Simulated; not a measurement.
Computed with an electronic-structure code on PBE0-D4/def2-TZVP structures; ΔE is electronic, products minus reactants. CBS: MP2 limit from def2 TZ/QZ plus the TZ coupled-cluster correction, frozen cores. This one scheme is used for every species. Functionals use def2-TZVPP. Each species was taken in one conformer, which may not be the lowest.

Consider the ligand exchange at the Si–C bond: `C#C[SiH2]CC` + H₂S → `C#C[SiH2]S` + ethane.

```
 level  ΔE (kJ/mol)
PBE-D4        -60.9
  PBE0        -63.7
```

**Question.** What does CCSD(T)/CBS give? (Best estimate.)

**Answer.** Computed: -59.5 kJ/mol. The listed levels differ from it by -1.4, -4.2 kJ/mol.

Largest T1 diagnostic among the species: 0.012.

In def2-TZVPP, CCSD(T) changes the Hartree–Fock value by +9.2 kJ/mol (the triples alone add +0.3 kJ/mol) and MP2 changes it by +5.7 kJ/mol. The D4 term adds +3.5 kJ/mol with B3LYP and +2.3 kJ/mol with PBE0; it sums over pairs of atoms, weighted by their polarisabilities, and B3LYP, whose exchange is more repulsive, gets the larger term.

B3LYP here is the variant with VWN-RPA as its local correlation; programs differ in this.

CCSD(T)/CBS has its own doubt, a few kJ/mol and more with outer-core shells, so smaller differences from it don't rank the levels.

Wall times of runs on species here (3 to 13 atoms): PBE-D4/def2-TZVPP single point (4 runs), 0.2 to 3.1 s each; CCSD(T)/def2-TZVPP single point (4 runs), 0.3 s to 3.2 min each. They ran on 2 to 4 threads of Arm Neoverse V1 or Arm Neoverse V2 (where recorded). Some hosts were shared, so the times are rough. The program was a development build.
